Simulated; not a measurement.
Consider the substitution at a C–N bond: `CNC(C)=O` + `NB(F)[SiH2]Cl` → `CNB(F)[SiH2]Cl` + `CC(N)=O`.

Program: an electronic-structure code. Geometries: PBE0-D4/def2-TZVP. ΔE: electronic, gas phase. CCSD(T)/CBS is the MP2 limit (def2-TZVPP, def2-QZVPP) plus CCSD(T) − MP2 in def2-TZVPP, frozen cores. Functionals use def2-TZVPP. B3LYP here is the variant with VWN-RPA as its local correlation; programs differ in this. Each species was taken in one conformer, which may not be the lowest.

```
             level  ΔE (kcal/mol)  difference from CCSD(T)/CBS
            PBE-D4            1.8                          0.1
         r2SCAN-D4            1.9                          0.2
           ωB97X-V            1.7                          0.0
           ωB97M-V            1.7                          0.0
               PBE            1.8                          0.1
              PBE0            1.8                          0.1
             B3LYP            1.6                         -0.1
    MP2/def2-TZVPP            1.9                          0.2
SCS-MP2/def2-TZVPP            1.6                         -0.1
   CCSD/def2-TZVPP            1.6                         -0.1
       CCSD(T)/CBS            1.7                            0
```

Largest T1 diagnostic among the species: 0.014.

CCSD(T)/CBS has its own doubt, a few kJ/mol and more with outer-core shells, so smaller differences from it don't rank the levels.

Wall-clock times of runs on species here (9 to 12 atoms): PBE-D4/def2-TZVPP single point (4 runs), 1.4 to 2.2 s each on 2 to 4 threads, plus one NVIDIA H100 GPU for one of the runs; CCSD(T)/def2-TZVPP single point (4 runs), 8 s to 2.5 min each on 2 to 4 threads, plus one NVIDIA H100 GPU for one of the runs. They ran on AMD EPYC 7R13 or Arm Neoverse V1. The hosts and some GPUs were shared, and the program was a development build.
